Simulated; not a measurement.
Species: Au2, charge 0, multiplicity 1. 
Geometry from a B3LYP-D3(BJ)/def2-TZVP optimisation:
```xyz
2

Au     0.0000     0.0000    -1.2768
Au     0.0000     0.0000     1.2768
```
Charge 0, spin multiplicity 1.

Quantity: vertical electron affinity (to the doublet state of charge -1; a negative value means that the extra electron is unbound and the number depends on the basis; each state is the SCF solution reached for its spin; the UHF <S^2> is 0.87 for the doublet (pure: 0.75)), in eV. Correlated levels leave the core frozen; radicals and triplets are spin-unrestricted; no spin-orbit term is included. Frozen are the shells of the preceding noble gas and the d and f shells that filled before the atom's block. Elements after Kr use the def2 effective core potentials (scalar-relativistic). Only the aug- sets hold the full diffuse shells that anions need, so the other rows hang on the basis. CBS marks a two-point X^-3 extrapolation of the correlation energy; Hartree-Fock from the larger set. The bracket is a focal-point correction in the basis named.

| level | program | vertical electron affinity (eV) |
|---|---|---|
| HF/def2-QZVPPD | unnamed code | 0.79 |
| SVWN5/def2-TZVPD | unnamed code | 2.15 |
| PBE/def2-TZVPD | unnamed code | … |
| BHLYP/def2-TZVPD | unnamed code | 1.47 |
| CAM-B3LYP/def2-TZVPD | unnamed code | 1.72 |
| wB97M-V/def2-TZVPD | unnamed code | 1.46 |
| wB97X-V/def2-TZVPD | unnamed code | 1.47 |
| wB97X/def2-TZVPD | unnamed code | 1.49 |
| B2PLYP/def2-TZVPD | unnamed code | 1.66 |
| MP2/def2-TZVPPD | unnamed code | 1.63 |
| MP2/CBS(def2-TZVPPD,def2-QZVPPD) | unnamed code | 1.74 |
| RI-MP2/def2-TZVPPD | unnamed code | 1.63 |
| SCS-MP2/def2-SVPD | unnamed code | … |
| CCSD/def2-SVPD | unnamed code | 1.52 |
| CCSD/def2-TZVPPD | unnamed code | … |
| CCSD/def2-QZVPPD | unnamed code | … |
| CCSD/CBS(def2-TZVPPD,def2-QZVPPD) | unnamed code | 1.70 |
| CCSD(T)/def2-SVPD | unnamed code | 1.56 |
| CCSD(T)/def2-QZVPPD | unnamed code | 1.77 |
| RI-MP2/CBS(def2-TZVPPD,def2-QZVPPD)+[CCSD(T)-MP2]/def2-QZVPPD | unnamed code | … |

Question: Fill in the missing entries.

Answer: 
- PBE/def2-TZVPD, vertical electron affinity (eV): 1.86
- SCS-MP2/def2-SVPD, vertical electron affinity (eV): 1.38
- CCSD/def2-TZVPPD, vertical electron affinity (eV): 1.60
- CCSD/def2-QZVPPD, vertical electron affinity (eV): 1.68
- RI-MP2/CBS(def2-TZVPPD,def2-QZVPPD)+[CCSD(T)-MP2]/def2-QZVPPD, vertical electron affinity (eV): 1.80
